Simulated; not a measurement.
Values are calculated unless marked as measured or tabulated.
Problem. These are the eigenvalues of the occupied orbitals of an atom or ion with whole-number occupations (Ry). Level of theory: Dirac Kohn-Sham, PBE, spin-unpolarised, spherical densities, finite nucleus; Fermi nuclear charge, rms radius of each element as measured or else 0.836 A^(1/3) + 0.57 fm (a radial shooting solver on a logarithmic mesh with Libxc functionals).

| orbital | eigenvalue |
|---|---|
| 1s1/2 | -10306.37 |
| 2s1/2 | -2076.261 |
| 2p1/2 | -2014.376 |
| 2p3/2 | -1606.121 |
| 3s1/2 | -621.5093 |
| 3p1/2 | -592.7074 |
| 3p3/2 | -496.2248 |
| 3d3/2 | -450.9549 |
| 3d5/2 | -432.2101 |
| 4s1/2 | -243.7512 |
| 4p1/2 | -230.3505 |
| 4p3/2 | -202.7130 |
| 4d3/2 | -181.6002 |
| 4d5/2 | -176.4782 |
| 4f5/2 | -149.2661 |
| 4f7/2 | -147.7653 |

Which element is it, and in what charge state? The configuration may be excited. Open shells, if any, fill j = l - 1/2 first.

Solution. Z = 99, einsteinium, charge +42: Es42+ in [Kr] 4d10 4f11. The list shows which subshells hold electrons but not how many an open one holds; the 1s level, -5153.2 hartree, gives Z - s = 101.5 by -(Z - s)^2/2, which with screening and relativity narrows Z to a few neighbours, and the depths of the outer levels then fix element, charge and occupations together.

Run time: the calculation behind this took 0.13 s (wall time) on one thread (processor not recorded).
